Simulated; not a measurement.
Reactions of BCl₂GeH₃, SMILES `Cl[B](Cl)[GeH3]`.

Isolated molecules relaxed with PBE0-D4/def2-TZVP; ΔE leaves out vibrations. CBS: MP2 limit from def2 TZ/QZ plus the TZ coupled-cluster correction, frozen cores. This one scheme is used for every species. DFT in def2-TZVPP. No spin–orbit coupling; open shells (•) take unrestricted orbitals. def2 core potentials past Kr. For Ge, In, Sb, Se outer-core shells are correlated without core-valence functions, which leaves a few kJ/mol of doubt a bond. Scalar relativity is left out up to krypton. Each species was taken in one conformer, which may not be the lowest.

```csv
reaction,HF/CBS(def2) (kcal/mol),ωB97X-V (kcal/mol),PBE0-D4 (kcal/mol),CCSD(T)/CBS(def2) (kcal/mol)
`Cl[B](Cl)[GeH3]` + H–F → `FB(Cl)Cl` + GeH₄,-41.1,-35.0,-32.5,-31.3
`Cl[B](Cl)[GeH3]` → `ClBCl` + `[GeH2]`,28.5,39.6,41.0,39.2
`Cl[B](Cl)[GeH3]` + CH₄ → `C[B](Cl)[GeH3]` + HCl,19.8,20.0,20.1,19.9
`Cl[B](Cl)[GeH3]` + `O[SiH2]S` → `O[SiH2][S][GeH3]` + `ClBCl`,-16.3,-13.1,-12.8,-12.8
`Cl[B](Cl)[GeH3]` + `C[SeH]` → `C[Se]B(Cl)Cl` + GeH₄,-17.3,-18.6,-19.3,-19.1
`Cl[B](Cl)[GeH3]` + `[F][InH2]` → `[F][InH][GeH3]` + `ClBCl`,-17.6,-14.5,-15.1,-15.4
`Cl[B](Cl)[GeH3]` + `[SbH3]` → `[GeH3][SbH2]` + `ClBCl`,-16.3,-13.2,-13.8,-13.8
`Cl[B](Cl)[GeH3]` → `Cl[B]Cl`• + `[GeH3]`•,58.2,85.3,81.2,85.8
`Cl[B](Cl)[GeH3]` + `C#C[SiH2]O` → `O[SiH2]C#[C][GeH3]` + `ClBCl`,-10.3,-6.2,-5.1,-5.8
`Cl[B](Cl)[GeH3]` + H–F → `F[B](Cl)[GeH3]` + HCl,-17.5,-13.7,-11.6,-11.4
```

Largest T1 diagnostic: 0.016, for `[F][InH2]`.

Wall-clock times of runs on species here (2 to 11 atoms): PBE0-D4/def2-TZVPP single point (22 runs), 0.15 to 6.5 s each; wB97X-V/def2-TZVPP single point (22 runs), 0.4 to 13 s each; PBE0-D4/def2-TZVP relaxation (22 runs), 0.65 s to 1.7 min each; PBE0-D4/def2-TZVP vibrational analysis (21 runs), 1.2 s to 3.1 min each. They ran on 2 to 4 threads of various AMD EPYC, Arm Neoverse and Intel Xeon processors (where recorded). Some hosts were shared with other jobs. The program was a development build.
